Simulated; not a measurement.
Ionisation of the radium ion Ra+, [Rn] 7s1, to [Rn] as the strength of local exchange is varied. All-electron calculation, scalar-relativistic Kohn-Sham, Slater X-alpha exchange (alpha = 2/3 is LDA exchange), no correlation, spin-polarised, spherical densities, point nucleus; open shells are filled with parallel spins first (spin-orbit coupling, left out, can overturn this in heavy ions). Program: a radial shooting solver on a logarithmic mesh with Libxc functionals.

alpha	E(Ra+) (hartree)	exchange (hartree)	IE (eV)	-e of the level emptied (eV)	<r> of it (bohr)
0.585	-24901.0499	-362.6554	9.365	7.106 (7s)	4.444
0.66	-24947.9233	-409.9146	9.780	7.536 (7s)	4.352
0.667	-24952.3026	-414.3343	9.819	7.577 (7s)	4.343
0.709	-24978.5946	-440.8844	10.056	7.824 (7s)	4.294
0.943	-25125.5819	-589.8024	11.422	9.261 (7s)	4.042

NIST Atomic Spectra Database: 10.147 eV (measured). The Delta-SCF value meets it near alpha = 0.72.

Cost: 10 timed runs behind this took 0.42 to 1 s of wall time each (median 0.46 s), on one thread (processor not recorded).
